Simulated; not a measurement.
Results of a calculation; reference values are marked as such.
All-electron atom: the astatine ion At10+ in [Xe] 4f14 5d7 (the NIST ground configuration).

Code: a radial shooting solver on a logarithmic mesh with Libxc functionals. Model: Dirac Kohn-Sham, PBE, spin-unpolarised, spherical densities, finite nucleus; open shells fill j = l - 1/2 first; Fermi nuclear charge, rms radius 5.5391 fm.

Energy parts (hartree):
total: -22891.6474
kinetic: 26992.1111
electron-nucleus: -57780.6006
Hartree: 8306.8532
exchange-correlation: -410.0111

Orbitals (lengths in bohr, moments of r in powers of bohr; r(90%) holds 90 % of the orbital's charge):
[
 {"orbital": "1s1/2", "occ.": "2", "eigenvalue (hartree)": "-3521.746", "<r^2>": "0.0003254", "<r^4>": "2.957e-07", "r(90%)": "0.0281"},
 {"orbital": "2s1/2", "occ.": "2", "eigenvalue (hartree)": "-642.7026", "<r^2>": "0.004856", "<r^4>": "0.00004169", "r(90%)": "0.100"},
 {"orbital": "2p1/2", "occ.": "2", "eigenvalue (hartree)": "-618.6259", "<r^2>": "0.003395", "<r^4>": "0.00002434", "r(90%)": "0.0872"},
 {"orbital": "2p3/2", "occ.": "4", "eigenvalue (hartree)": "-523.0840", "<r^2>": "0.004571", "<r^4>": "0.00004101", "r(90%)": "0.0995"},
 {"orbital": "3s1/2", "occ.": "2", "eigenvalue (hartree)": "-161.1726", "<r^2>": "0.03141", "<r^4>": "0.001495", "r(90%)": "0.244"},
 {"orbital": "3p1/2", "occ.": "2", "eigenvalue (hartree)": "-150.1918", "<r^2>": "0.02843", "<r^4>": "0.001286", "r(90%)": "0.235"},
 {"orbital": "3p3/2", "occ.": "4", "eigenvalue (hartree)": "-128.6493", "<r^2>": "0.03469", "<r^4>": "0.001885", "r(90%)": "0.259"},
 {"orbital": "3d3/2", "occ.": "4", "eigenvalue (hartree)": "-110.6555", "<r^2>": "0.02632", "<r^4>": "0.001221", "r(90%)": "0.233"},
 {"orbital": "3d5/2", "occ.": "6", "eigenvalue (hartree)": "-106.1240", "<r^2>": "0.02800", "<r^4>": "0.001367", "r(90%)": "0.239"},
 {"orbital": "4s1/2", "occ.": "2", "eigenvalue (hartree)": "-42.34665", "<r^2>": "0.1488", "<r^4>": "0.03188", "r(90%)": "0.520"},
 {"orbital": "4p1/2", "occ.": "2", "eigenvalue (hartree)": "-37.51211", "<r^2>": "0.1501", "<r^4>": "0.03319", "r(90%)": "0.527"},
 {"orbital": "4p3/2", "occ.": "4", "eigenvalue (hartree)": "-32.12480", "<r^2>": "0.1799", "<r^4>": "0.04750", "r(90%)": "0.576"},
 {"orbital": "4d3/2", "occ.": "4", "eigenvalue (hartree)": "-24.25833", "<r^2>": "0.1841", "<r^4>": "0.05291", "r(90%)": "0.594"},
 {"orbital": "4d5/2", "occ.": "6", "eigenvalue (hartree)": "-23.25208", "<r^2>": "0.1940", "<r^4>": "0.05868", "r(90%)": "0.609"},
 {"orbital": "4f5/2", "occ.": "6", "eigenvalue (hartree)": "-12.99784", "<r^2>": "0.2020", "<r^4>": "0.07611", "r(90%)": "0.649"},
 {"orbital": "4f7/2", "occ.": "8", "eigenvalue (hartree)": "-12.75731", "<r^2>": "0.2075", "<r^4>": "0.08023", "r(90%)": "0.657"},
 {"orbital": "5s1/2", "occ.": "2", "eigenvalue (hartree)": "-12.39752", "<r^2>": "0.6765", "<r^4>": "0.6424", "r(90%)": "1.10"},
 {"orbital": "5p1/2", "occ.": "2", "eigenvalue (hartree)": "-10.63481", "<r^2>": "0.7484", "<r^4>": "0.7988", "r(90%)": "1.16"},
 {"orbital": "5p3/2", "occ.": "4", "eigenvalue (hartree)": "-9.47226", "<r^2>": "0.8899", "<r^4>": "1.125", "r(90%)": "1.27"},
 {"orbital": "5d3/2", "occ.": "4", "eigenvalue (hartree)": "-6.85898", "<r^2>": "1.153", "<r^4>": "1.957", "r(90%)": "1.46"},
 {"orbital": "5d5/2", "occ.": "3", "eigenvalue (hartree)": "-6.68350", "<r^2>": "1.209", "<r^4>": "2.145", "r(90%)": "1.50"}
]

The highest occupied level is 5d5/2 at -181.87 eV. The electron density at the nucleus is 3.503e+06 e/bohr^3.

The run behind this took 0.2 s of wall time on one thread (processor not recorded).
